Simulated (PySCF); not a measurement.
## `OB(O)C1CC1`, C$_{3}$H$_{7}$BO$_{2}$

Geometry (Å), atoms numbered from 1 in this order:
```xyz
13

O     0.4888    1.7911   -1.6210
B     0.2387    0.5741   -1.0405
O     0.1999   -0.5160   -1.8611
C    -0.0003    0.3774    0.4783
C    -0.9873   -0.6808    0.9315
C     0.4620   -0.9084    1.1332
H     0.5015    2.5135   -0.9916
H     0.3560   -0.2794   -2.7791
H     0.0464    1.2550    1.1169
H    -1.4889   -1.2480    0.1578
H    -1.5955   -0.4496    1.7969
H     0.8585   -0.8378    2.1384
H     0.9553   -1.6317    0.4964
```

Method used: quadratic response CAM-B3LYP/def2-TZVPD first hyperpolarisability, Taylor convention, gas phase in PySCF 2.14.0. Geometry: PBE0-D3(BJ)/def2-TZVP.

(1) Give the tensor of the second harmonic β(−2ω;ω,ω) at 1064 nm in the axes of these coordinates.

Results:

(1) In au, Taylor convention; rows are the first index (the induced dipole):
```
      xx     yy     zz     xy     xz     yz
x  +11.3   -0.5  -13.6  +11.7  -10.4   +3.9
y  +11.9   +0.7  -24.1   -0.5   +4.0  -24.6
z  -10.5  -24.5  +44.5   +3.9  -13.6  -24.0
```
Norm of βᵢ = ⅓ Σⱼ (βᵢⱼⱼ + βⱼᵢⱼ + βⱼⱼᵢ): 15.2 au, hyper-Rayleigh value 26.2 au.

The PySCF run behind this (13 atoms in its input) took 41 s of wall time on one thread of AMD EPYC 7R43, with a peak memory of 1.1 GiB. The host was shared, so the time is rough.
